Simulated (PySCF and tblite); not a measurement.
Values are calculated unless marked as measured or tabulated.
Dynamics report: rotation

System: C7H6O, numbered as in [O:1]=[CH:2][c:3]1[cH:4][cH:5][cH:6][cH:7][cH:8]1.

Motion: rotation about the C3–C2 bond (torsion C4–C3–C2–O1 from -180° to 0°, rising). Level: BP86/pcSseg-1 + D3(BJ) on GFN2-xTB stationary points, with GFN2-xTB thermal terms. Rates follow Eyring's equation with the number of equivalent paths and no tunnelling. Shieldings: GIAO at the same DFT level; methyl-like tops are averaged, other torsions stay as in the two minima; line shapes leave out couplings. (PySCF 2.14 with density fitting, tblite 0.8.)

| point | symmetry | E(GFN2) kcal/mol | E(DFT) kcal/mol | ZPE change kcal/mol | lowest mode cm⁻¹ | dipole D |
| --- | --- | --- | --- | --- | --- | --- |
| start | Cs | 0.0 | 0.0 | 0.00 | 99 | 3.31 |
| saddle | Cs | 5.6 | 10.2 | -0.41 | 140i | 2.71 |
| end | Cs | 0.0 | 0.0 | 0.00 | 100 | 3.31 |

| Quantity | Value |
| --- | --- |
| Electronic barrier | 10.2 kcal/mol |
| Barrier with zero-point energy | 9.8 kcal/mol |
| ΔH‡ (298 K) | 9.4 kcal/mol |
| ΔS‡ (298 K, symmetry apart) | -2.2 cal/(mol K) |
| Paths | 2 equivalent paths |
| End point | the same structure with atoms interchanged, or its mirror image |
| Mean lifetime of the start against this motion at 298 K | 1.9 µs |
| Cost | 43 s on 1 thread of Intel Xeon 6975P-C (shared host) (rough), peak memory 0.6 GiB, launched as `OMP_NUM_THREADS=1 python ens_run.py task.json out` |

| T/K | ΔG‡ kcal/mol | k s⁻¹ |
| --- | --- | --- |
| 150 | 9.8 | 0.029 |
| 200 | 9.9 | 129 |
| 250 | 10.0 | 2×10⁴ |
| 298 | 10.1 | 5.3×10⁵ |
| 350 | 10.2 | 6.7×10⁶ |
| 400 | 10.3 | 4.1×10⁷ |
| 500 | 10.5 | 5.4×10⁸ |

ΔG and ΔG‡ leave out symmetry numbers and mirror images; rates count paths: 2 out.

Sites that the motion interchanges:

```csv
nucleus,site,ppm,scale
¹³C,C4,137.4,δ against TMS
¹³C,C8,131.2,δ against TMS
¹H,H on C4,7.73,δ against TMS
¹H,H on C8,8.37,δ against TMS
```

| nucleus | sites | ¹H MHz | spread Hz | coalescence K | k there s⁻¹ |
| --- | --- | --- | --- | --- | --- |
| ¹³C | C4 / C8 | 200 | 313 | 214 | 700 |
| ¹³C | C4 / C8 | 360 | 563 | 220 | 1250 |
| ¹³C | C4 / C8 | 800 | 1251 | 228 | 2770 |
| ¹H | H on C4 / H on C8 | 200 | 128 | 206 | 284 |
| ¹H | H on C4 / H on C8 | 360 | 230 | 212 | 513 |
| ¹H | H on C4 / H on C8 | 800 | 510 | 219 | 1140 |
